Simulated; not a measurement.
Results of a calculation; reference values are marked as such.
U, configuration [Rn] 5f3 6d1 7s2.

Level of theory: scalar-relativistic Kohn-Sham, PBEsol, spin-polarised, spherical densities, point nucleus; open shells are filled with parallel spins first (spin-orbit coupling, left out, can overturn this in heavy ions) (a radial shooting solver on a logarithmic mesh with Libxc functionals).

Energy parts (hartree):
total: -27972.2842
kinetic: 32939.8439
electron-nucleus: -70858.6455
Hartree: 10411.6450
exchange-correlation: -465.1275

Orbitals (lengths in bohr, moments of r in powers of bohr; <r^-3> diverges for s and p1/2; r(90%) holds 90 % of the orbital's charge):
| orbital | occ. | eigenvalue (hartree) | <r^-3> | <r^2> | <r> | r(90%) |
|---|---|---|---|---|---|---|
| 1s down | 1 | -4265.612 | - | 0.0002613 | 0.01364 | 0.0253 |
| 1s up | 1 | -4265.612 | - | 0.0002613 | 0.01364 | 0.0253 |
| 2s up | 1 | -797.5614 | - | 0.003906 | 0.05728 | 0.0895 |
| 2s down | 1 | -797.5607 | - | 0.003906 | 0.05728 | 0.0895 |
| 2p up | 3 | -662.2103 | 47520 | 0.003497 | 0.05341 | 0.0874 |
| 2p down | 3 | -662.2097 | 47520 | 0.003497 | 0.05341 | 0.0874 |
| 3s up | 1 | -201.3604 | - | 0.02503 | 0.1478 | 0.217 |
| 3s down | 1 | -201.3510 | - | 0.02503 | 0.1478 | 0.217 |
| 3p up | 3 | -163.8110 | 11530 | 0.02687 | 0.1521 | 0.228 |
| 3p down | 3 | -163.8013 | 11530 | 0.02686 | 0.1521 | 0.228 |
| 3d up | 5 | -131.3407 | 1280 | 0.02237 | 0.1384 | 0.214 |
| 3d down | 5 | -131.3330 | 1280 | 0.02237 | 0.1384 | 0.214 |
| 4s up | 1 | -51.29475 | - | 0.1156 | 0.3202 | 0.458 |
| 4s down | 1 | -51.28799 | - | 0.1156 | 0.3202 | 0.458 |
| 4p up | 3 | -39.03517 | 3030 | 0.1351 | 0.3451 | 0.498 |
| 4p down | 3 | -39.02931 | 3030 | 0.1351 | 0.3451 | 0.498 |
| 4d up | 5 | -26.73533 | 306.6 | 0.1475 | 0.3581 | 0.530 |
| 4d down | 5 | -26.72892 | 306.6 | 0.1475 | 0.3581 | 0.530 |
| 4f up | 7 | -13.69579 | 68.44 | 0.1473 | 0.3547 | 0.550 |
| 4f down | 7 | -13.68618 | 68.44 | 0.1472 | 0.3546 | 0.550 |
| 5s up | 1 | -11.40884 | - | 0.4973 | 0.6671 | 0.941 |
| 5s down | 1 | -11.37627 | - | 0.4961 | 0.6663 | 0.940 |
| 5p up | 3 | -7.62420 | 715.1 | 0.6343 | 0.7519 | 1.07 |
| 5p down | 3 | -7.58101 | 718.8 | 0.6322 | 0.7506 | 1.07 |
| 5d up | 5 | -3.65395 | 58.70 | 0.8881 | 0.8844 | 1.29 |
| 5d down | 5 | -3.59882 | 59.14 | 0.8842 | 0.8823 | 1.28 |
| 6s up | 1 | -1.78521 | - | 2.411 | 1.469 | 2.09 |
| 6s down | 1 | -1.71914 | - | 2.422 | 1.473 | 2.09 |
| 6p up | 3 | -0.87631 | 115.4 | 3.715 | 1.816 | 2.62 |
| 6p down | 3 | -0.81790 | 113.3 | 3.766 | 1.828 | 2.64 |
| 7s up | 1 | -0.16581 | - | 17.89 | 3.981 | 5.81 |
| 5f up | 3 | -0.14647 | 5.424 | 2.793 | 1.487 | 2.44 |
| 7s down | 1 | -0.14201 | - | 19.53 | 4.153 | 6.09 |
| 6d up | 1 | -0.09948 | 3.818 | 12.10 | 3.184 | 5.02 |
| 5f down | 0 | -0.08403 | 5.343 | 3.017 | 1.527 | 2.53 |
| 6d down | 0 | -0.06501 | 3.229 | 14.62 | 3.463 | 5.59 |

The highest occupied level is 6d up at -2.707 eV. Summed over all electrons, <r^2> = 103.9 bohr^2, which gives a Langevin (diamagnetic) susceptibility term of -82.3 x 10^-6 cm^3/mol. Spin moment in Bohr magnetons: 4. For comparison, the ionisation energy in NIST's Atomic Spectra Database is 6.194 eV (measured). In exact Kohn-Sham theory the highest level is minus the ionisation energy, but local and semilocal functionals leave it too shallow, through self-interaction and a potential that decays too fast; potentials with the right tail come closer. The density falls to 0.001 e/bohr^3 at r = 5.35 bohr.

Cost: the run behind this took 0.38 s (wall time) on one thread (processor not recorded).
